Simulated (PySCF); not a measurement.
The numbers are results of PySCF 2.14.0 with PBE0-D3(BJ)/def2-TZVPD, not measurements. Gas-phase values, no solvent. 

Reference species (SMILES): `[BH2-]` (charge -1, multiplicity 3).

The highest occupied spin orbital is 1.92 eV.

Changed species: `[BH-]S` (X = mercapto, multiplicity 3; the reference has X = H, multiplicity 3).

Problem. What does the change do to the highest occupied spin orbital?

Solution. the highest occupied spin orbital decreases by 0.79 eV, to 1.13 eV. Both values lie above zero: at this level the highest electron of each triplet anion is not bound and is held only by the finite basis, so the values and their difference depend on the basis set.
